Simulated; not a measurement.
The cluster Si4C6. Total charge 0; singlet. Geometry PBE-D4/def2-SVP.

| atom | x (Å) | y (Å) | z (Å) |
| --- | --- | --- | --- |
| Si1 | -0.786 | -1.655 | 2.655 |
| Si2 | 2.783 | -1.602 | -0.397 |
| Si3 | 1.423 | 0.083 | -1.257 |
| Si4 | -1.108 | 2.520 | -2.104 |
| C5 | 0.006 | 1.252 | -1.495 |
| C6 | -1.397 | 0.573 | 0.446 |
| C7 | 0.166 | -1.121 | 1.212 |
| C8 | -1.094 | -0.364 | 1.331 |
| C9 | 1.175 | -0.996 | 0.227 |
| C10 | -1.167 | 1.311 | -0.618 |

LC-ωPBE has ω = 0.4 bohr⁻¹. B3LYP takes the VWN-RPA correlation. The restricted singlet is unstable towards broken spin symmetry in Hartree–Fock (as tested in another run); at HF/6-31G, r2SCAN-D4/def2-TZVP, B3LYP-D4/6-31G, CAM-B3LYP-D4/def2-TZVP and others this wasn't settled. The structure comes from a short search, and lower isomers may exist.

Task: Estimate the orbital energies around the gap (eV) with HF/6-31G, r2SCAN-D4/def2-TZVP, B3LYP-D4/6-31G, CAM-B3LYP-D4/def2-TZVP, LC-ωPBE/def2-TZVPD.

Result: 
```csv
orbital,HF/6-31G,r2SCAN-D4/def2-TZVP,B3LYP-D4/6-31G,CAM-B3LYP-D4/def2-TZVP,LC-ωPBE/def2-TZVPD
HOMO−9,-14.24,-9.69,-10.57,-12.07,-13.63
HOMO−8,-12.34,-8.66,-9.23,-10.65,-12.23
HOMO−7,-12.05,-8.20,-8.98,-10.42,-11.87
HOMO−6,-11.78,-8.18,-8.91,-10.38,-11.82
HOMO−5,-10.92,-7.49,-8.08,-9.60,-10.98
HOMO−4,-10.27,-7.45,-8.03,-9.26,-10.67
HOMO−3,-10.22,-6.97,-7.61,-8.97,-10.33
HOMO−2,-9.24,-6.27,-6.81,-8.08,-9.33
HOMO−1,-8.05,-5.44,-6.00,-7.14,-8.35
HOMO,-7.05,-5.30,-5.58,-6.69,-7.89
LUMO,0.27,-3.76,-3.12,-1.85,-1.00
LUMO+1,0.68,-3.04,-2.49,-1.33,-0.48
LUMO+2,1.04,-3.02,-2.44,-1.25,-0.35
LUMO+3,1.36,-2.54,-1.97,-0.80,0.08
LUMO+4,1.64,-2.37,-1.75,-0.65,0.20
LUMO+5,2.72,-1.44,-0.73,0.38,1.28
```

Time and hardware: 5 timed runs behind this (inputs of 10 atoms) took 0.9 to 17 s of wall time each (median 13 s), on 4 threads of Arm Neoverse V2. Among them: B3LYP-D4/6-31G single point, 1.8 s; CAM-B3LYP-D4/def2-TZVP single point, 13 s; LC-wPBE/def2-TZVPD single point, 13 s; r2SCAN-D4/def2-TZVP single point, 17 s. Launch command: `dft run in.yaml --threads 4 --pin off --events-out ev --progress --plain --max-ram 4787MiB`. The times give a sense of scale, and aren't a controlled comparison. The hosts were shared, and the program was a development build.
